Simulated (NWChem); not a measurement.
System: C₂H₁₀Ga₂O₂; SMILES of its parts C[O][GaH2].C[O][GaH2]

The following NWChem deck was run.

```
start job
memory heap 200 mb stack 900 mb global 1100 mb
geometry units angstroms noautoz
  Ga     0.000817    -1.508892    -0.044924
  Ga    -0.000817     1.508892    -0.044924
  O      1.232262     0.000679     0.008303
  C      2.628619     0.001471     0.141886
  H      2.965493    -0.888126     0.700245
  H      3.128516     0.003074    -0.842705
  H      2.964295     0.889954     0.702731
  H      0.001283    -2.258842     1.336050
  H      0.001174    -2.171817    -1.468321
  O     -1.232262    -0.000679     0.008303
  C     -2.628619    -0.001471     0.141886
  H     -2.965493     0.888126     0.700245
  H     -3.128516    -0.003074    -0.842705
  H     -2.964295    -0.889954     0.702731
  H     -0.001283     2.258842     1.336050
  H     -0.001174     2.171817    -1.468321
end
basis spherical
  * library 6-31g*
end
dft
  xc scan
  iterations 150
  mulliken
end
task dft gradient
```

Excerpt of the output:

```
             Northwest Computational Chemistry Package (NWChem) 7.3.0
             --------------------------------------------------------

 C2V symmetry detected

                             Geometry "geometry" -> ""
                             -------------------------

 Output coordinates in angstroms (scale by  1.889725989 to convert to a.u.)

  No.       Tag          Charge          X              Y              Z
 ---- ---------------- ---------- -------------- -------------- --------------
    1 Ga                  31.0000     0.00000000    -1.50889222    -0.04398592
    2 Ga                  31.0000     0.00000000     1.50889222    -0.04398592
    3 O                    8.0000     1.23226219     0.00000000     0.00924108
    4 C                    6.0000     2.62861941     0.00000000     0.14282408
    5 H                    1.0000     2.96489409    -0.88904019     0.70242608
    6 H                    1.0000     3.12851714     0.00000000    -0.84176692
    7 H                    1.0000     2.96489409     0.88904019     0.70242608
    8 H                    1.0000     0.00000000    -2.25884236     1.33698808
    9 H                    1.0000     0.00000000    -2.17181731    -1.46738292
   10 O                    8.0000    -1.23226219     0.00000000     0.00924108
   11 C                    6.0000    -2.62861941     0.00000000     0.14282408
   12 H                    1.0000    -2.96489409     0.88904019     0.70242608
   13 H                    1.0000    -3.12851714     0.00000000    -0.84176692
   14 H                    1.0000    -2.96489409    -0.88904019     0.70242608
   15 H                    1.0000     0.00000000     2.25884236     1.33698808
   16 H                    1.0000     0.00000000     2.17181731    -1.46738292

 Effective nuclear repulsion energy (a.u.)     812.5190338947

      Symmetry information
      --------------------

 Group name             C2v
 Group number             16
 Group order               4
 No. of unique centers     7

                                 NWChem DFT Module
                                 -----------------

 Summary of "ao basis" -> "ao basis" (spherical)
 ------------------------------------------------------------------------------
       Tag                 Description            Shells   Functions and Types
 ---------------- ------------------------------  ------  ---------------------
 Ga                          6-31g*                 12       32   5s4p3d
 O                           6-31g*                  6       14   3s2p1d
 C                           6-31g*                  6       14   3s2p1d
 H                           6-31g*                  2        2   2s

      Symmetry analysis of basis
      --------------------------

        a1         50
        a2         20
        b1         34
        b2         36

            General Information
            -------------------
          SCF calculation type: DFT
          Wavefunction type:  closed shell.
          No. of atoms     :    16
          No. of electrons :   100
           Alpha electrons :    50
            Beta electrons :    50
          Charge           :     0
          Spin multiplicity:     1
          Use of symmetry is: on ; symmetry adaption is: on
          Maximum number of iterations: 150
          AO basis - number of functions:   140
                     number of shells:    68
          Convergence on energy requested:  1.00D-06
          Convergence on density requested:  1.00D-05
          Convergence on gradient requested:  5.00D-04

              XC Information
              --------------
                         SCAN Method XC Functional
                  SCAN metaGGA Exchange Functional  1.000
                        SCAN Correlation Potential  1.000

             Grid Information
             ----------------
          Grid used for XC integration:  medium
          Radial quadrature: Mura-Knowles
          Angular quadrature: Lebedev.
          Tag              B.-S. Rad. Rad. Pts. Rad. Cut. Ang. Pts.
          ---              ---------- --------- --------- ---------
          Ga                  1.30      112          12.0       590
          O                   0.60       49          11.0       434
          C                   0.70       49          13.0       434
          H                   0.35       45          13.0       434
          Grid pruning is: on
          Number of quadrature shells:   390
          Spatial weights used:  Erf1

      Superposition of Atomic Density Guess
      -------------------------------------

 Sum of atomic energies:       -4075.70233478

      Non-variational initial energy
      ------------------------------

 Total energy =   -4078.226478
 1-e energy   =   -7300.957785
 2-e energy   =    2410.212273
 HOMO         =      -0.328045
 LUMO         =       0.015851

      Symmetry analysis of molecular orbitals - initial
      -------------------------------------------------

  Numbering of irreducible representations:

     1 a1          2 a2          3 b1          4 b2

  Orbital symmetries:

     1 a1          2 b2          3 a1          4 b2          5 a1
     6 b2          7 b2          8 a1          9 a2         10 b1
    11 a1         12 b1         13 b1         14 a1         15 a1
    16 b2         17 a1         18 b2         19 a1         20 b2
    21 a2         22 b1         23 a1         24 b1         25 a1
    26 b1         27 b2         28 a1         29 a2         30 b2
    31 a1         32 b1         33 a2         34 b2         35 a1
    36 b1         37 b2         38 a1         39 a2         40 a1
    41 b1         42 b1         43 a1         44 b2         45 a1
    46 a2         47 b2         48 b1         49 b2         50 a1
    51 b1         52 a1         53 a2         54 b2         55 a1
    56 a1         57 a1         58 b2         59 b2         60 a1

     ---------------------------------------------
      Total Density - Mulliken Population Analysis
     ---------------------------------------------

    Atom       Charge   Shell Charges
 -----------   ------   -------------------------------------------------------
    1 Ga  31    30.35   2.00  2.00  6.00  2.00  5.99  1.05  0.99  0.07  0.15  6.85  2.97  0.28
    2 Ga  31    30.35   2.00  2.00  6.00  2.00  5.99  1.05  0.99  0.07  0.15  6.85  2.97  0.28
    3 O    8     8.94   2.00  0.91  3.09  0.91  2.01  0.02
    4 C    6     6.20   2.00  0.69  1.83  0.63  0.99  0.06
    5 H    1     0.80   0.48  0.32
    6 H    1     0.81   0.48  0.33
    7 H    1     0.80   0.48  0.32
    8 H    1     1.05   0.46  0.59
    9 H    1     1.05   0.46  0.59
   10 O    8     8.94   2.00  0.91  3.09  0.91  2.01  0.02
   11 C    6     6.20   2.00  0.69  1.83  0.63  0.99  0.06
   12 H    1     0.80   0.48  0.32
   13 H    1     0.81   0.48  0.33
   14 H    1     0.80   0.48  0.32
   15 H    1     1.05   0.46  0.59
   16 H    1     1.05   0.46  0.59

   convergence    iter        energy       DeltaE   RMS-Dens  Diis-err
 ---------------- ----- ----------------- --------- --------- ---------
 d= 0,ls=0.0,diis     1  -4081.9942992168 -4.89D+03  1.05D-02  8.29D-01
 d= 0,ls=0.0,diis     2  -4081.8931540966  1.01D-01  6.45D-03  2.10D+00
 d= 0,ls=0.0,diis     3  -4082.0922385741 -1.99D-01  1.42D-03  5.66D-02
 d= 0,ls=0.0,diis     4  -4082.0962650971 -4.03D-03  5.00D-04  1.56D-02
 d= 0,ls=0.0,diis     5  -4082.0977490618 -1.48D-03  1.18D-04  1.99D-04
  Resetting Diis
 d= 0,ls=0.0,diis     6  -4082.0977692541 -2.02D-05  2.53D-05  2.80D-05
 d= 0,ls=0.0,diis     7  -4082.0977715353 -2.28D-06  1.02D-05  1.05D-06
 d= 0,ls=0.0,diis     8  -4082.0977714730  6.22D-08  5.75D-06  1.60D-06

         Total DFT energy =    -4082.097771473048
      One electron energy =    -7304.556641352377
           Coulomb energy =     2592.086671800991
    Exchange-Corr. energy =     -182.146835816316
 Nuclear repulsion energy =      812.519033894653

 Numeric. integr. density =      100.000034573206

                  Occupations of the irreducible representations
                  ----------------------------------------------

                     irrep           alpha         beta
                     --------     --------     --------
                     a1               19.0         19.0
                     a2                6.0          6.0
                     b1               11.0         11.0
                     b2               14.0         14.0

                       DFT Final Molecular Orbital Analysis
                       ------------------------------------

 Vector   48  Occ=2.000000D+00  E=-2.691267D-01  Symmetry=b2
              MO Center= -3.4D-15,  2.3D-13, -1.8D-01, r^2= 6.6D+00
   Bfn.  Coefficient  Atom+Function         Bfn.  Coefficient  Atom+Function
  ----- ------------  ---------------      ----- ------------  ---------------
    13      0.324958   1 Ga pz               45     -0.324958   2 Ga pz
   101     -0.180254   9 H  s               139      0.180254  16 H  s
   102     -0.164140   9 H  s               140      0.164140  16 H  s
    99      0.162175   8 H  s               137     -0.162175  15 H  s
   100      0.146800   8 H  s               138     -0.146800  15 H  s

 Vector   49  Occ=2.000000D+00  E=-2.517282D-01  Symmetry=b1
              MO Center= -7.3D-14,  6.4D-15, -4.0D-02, r^2= 4.1D+00
   Bfn.  Coefficient  Atom+Function         Bfn.  Coefficient  Atom+Function
  ----- ------------  ---------------      ----- ------------  ---------------
    69      0.413536   3 O  pz              107     -0.413536  10 O  pz
    73      0.321946   3 O  pz              111     -0.321946  10 O  pz
    96      0.151233   6 H  s               134     -0.151233  13 H  s
    83     -0.134794   4 C  pz              121      0.134794  11 C  pz
    95      0.125502   6 H  s               133     -0.125502  13 H  s

 Vector   50  Occ=2.000000D+00  E=-2.321891D-01  Symmetry=a1
              MO Center=  8.1D-14, -2.0D-13, -6.8D-02, r^2= 5.6D+00
   Bfn.  Coefficient  Atom+Function         Bfn.  Coefficient  Atom+Function
  ----- ------------  ---------------      ----- ------------  ---------------
    69      0.305138   3 O  pz              107      0.305138  10 O  pz
    73      0.242806   3 O  pz              111      0.242806  10 O  pz
   102      0.180312   9 H  s               140      0.180312  16 H  s
   100     -0.177065   8 H  s               138     -0.177065  15 H  s
    13     -0.153312   1 Ga pz               45     -0.153312   2 Ga pz

 Vector   51  Occ=0.000000D+00  E=-3.110598D-02  Symmetry=b1
              MO Center= -1.6D-14,  1.9D-13, -3.2D-02, r^2= 7.4D+00
   Bfn.  Coefficient  Atom+Function         Bfn.  Coefficient  Atom+Function
  ----- ------------  ---------------      ----- ------------  ---------------
    11      0.436945   1 Ga px               43      0.436945   2 Ga px
    15      0.359221   1 Ga px               47      0.359221   2 Ga px
    70     -0.319379   3 O  s               108      0.319379  10 O  s
    84     -0.239219   4 C  s               122      0.239219  11 C  s
     7     -0.135415   1 Ga px               39     -0.135415   2 Ga px

 Vector   52  Occ=0.000000D+00  E= 1.704909D-02  Symmetry=a2
              MO Center=  9.6D-15, -1.4D-13, -2.4D-02, r^2= 8.7D+00
   Bfn.  Coefficient  Atom+Function         Bfn.  Coefficient  Atom+Function
  ----- ------------  ---------------      ----- ------------  ---------------
    15      0.640894   1 Ga px               47     -0.640894   2 Ga px
    11      0.378666   1 Ga px               43     -0.378666   2 Ga px
    68      0.174074   3 O  py              106     -0.174074  10 O  py
    72      0.169914   3 O  py              110     -0.169914  10 O  py
    86      0.140740   4 C  py              124     -0.140740  11 C  py

 Vector   53  Occ=0.000000D+00  E= 1.933706D-02  Symmetry=a1
              MO Center=  4.6D-14, -5.1D-15, -3.3D-02, r^2= 6.6D+00
   Bfn.  Coefficient  Atom+Function         Bfn.  Coefficient  Atom+Function
  ----- ------------  ---------------      ----- ------------  ---------------
    70      0.638662   3 O  s               108      0.638662  10 O  s
    10      0.429212   1 Ga s                42      0.429212   2 Ga s
    16     -0.363888   1 Ga py               48      0.363888   2 Ga py
    85      0.274443   4 C  px              123     -0.274443  11 C  px
    12     -0.192771   1 Ga py               44      0.192771   2 Ga py

     ---------------------------------------------
      Total Density - Mulliken Population Analysis
     ---------------------------------------------

    Atom       Charge   Shell Charges
 -----------   ------   -------------------------------------------------------
    1 Ga  31    30.74   2.00  2.00  6.00  2.00  6.00  1.13  1.38 -0.03  0.10  6.82  2.91  0.42
    2 Ga  31    30.74   2.00  2.00  6.00  2.00  6.00  1.13  1.38 -0.03  0.10  6.82  2.91  0.42
    3 O    8     8.61   2.00  0.89  2.93  0.95  1.83  0.02
    4 C    6     6.23   2.00  0.68  2.05  0.58  0.86  0.06
    5 H    1     0.82   0.53  0.30
    6 H    1     0.83   0.53  0.30
    7 H    1     0.82   0.53  0.30
    8 H    1     0.98   0.47  0.50
    9 H    1     0.97   0.47  0.50
   10 O    8     8.61   2.00  0.89  2.93  0.95  1.83  0.02
   11 C    6     6.23   2.00  0.68  2.05  0.58  0.86  0.06
   12 H    1     0.82   0.53  0.30
   13 H    1     0.83   0.53  0.30
   14 H    1     0.82   0.53  0.30
   15 H    1     0.98   0.47  0.50
   16 H    1     0.97   0.47  0.50

     -------------------------------------------
      Total Density - Lowdin Population Analysis
     -------------------------------------------

    Atom       Charge   Shell Charges
 -----------   ------   -------------------------------------------------------
    1 Ga  31    30.99   2.00  2.00  6.00  1.98  5.91  0.74  1.33  0.26  0.40  6.62  3.05  0.70
    2 Ga  31    30.99   2.00  2.00  6.00  1.98  5.91  0.74  1.33  0.26  0.40  6.62  3.05  0.70
    3 O    8     8.23   1.99  0.82  2.78  0.61  1.97  0.04
    4 C    6     6.20   1.99  0.55  1.84  0.43  1.27  0.13
    5 H    1     0.86   0.50  0.36
    6 H    1     0.87   0.50  0.36
    7 H    1     0.86   0.50  0.36
    8 H    1     1.00   0.45  0.54
    9 H    1     0.99   0.45  0.54
   10 O    8     8.23   1.99  0.82  2.78  0.61  1.97  0.04
   11 C    6     6.20   1.99  0.55  1.84  0.43  1.27  0.13
   12 H    1     0.86   0.50  0.36
   13 H    1     0.87   0.50  0.36
   14 H    1     0.86   0.50  0.36
   15 H    1     1.00   0.45  0.54
   16 H    1     0.99   0.45  0.54

[...]

                         DFT ENERGY GRADIENTS

    atom               coordinates                        gradient
                 x          y          z           x          y          z
   1 Ga      0.000000  -2.851393  -0.083121    0.000000   0.002858   0.000412
   2 Ga      0.000000   2.851393  -0.083121   -0.000000  -0.002858   0.000412
   3 O       2.328638   0.000000   0.017463    0.004313   0.000000   0.000048
   4 C       4.967370   0.000000   0.269898   -0.012862   0.000000  -0.001325
   5 H       5.602837  -1.680042   1.327393    0.003001  -0.003156   0.002334
   6 H       5.912040   0.000000  -1.590709    0.003336   0.000000  -0.003471
   7 H       5.602837   1.680042   1.327393    0.003001   0.003156   0.002334
   8 H       0.000000  -4.268593   2.526541    0.000000  -0.000602   0.000606
   9 H       0.000000  -4.104140  -2.772952    0.000000  -0.000732  -0.000938
  10 O      -2.328638   0.000000   0.017463   -0.004313   0.000000   0.000048
  11 C      -4.967370   0.000000   0.269898    0.012862   0.000000  -0.001325
  12 H      -5.602837   1.680042   1.327393   -0.003001   0.003156   0.002334
  13 H      -5.912040   0.000000  -1.590709   -0.003336   0.000000  -0.003471
  14 H      -5.602837  -1.680042   1.327393   -0.003001  -0.003156   0.002334
  15 H       0.000000   4.268593   2.526541    0.000000   0.000602   0.000606
  16 H       0.000000   4.104140  -2.772952    0.000000   0.000732  -0.000938
```

Level: SCAN/6-31G* (spherical d). Structure relaxed at the PBE0/def2-SVP level. No frequency run checked for a minimum.
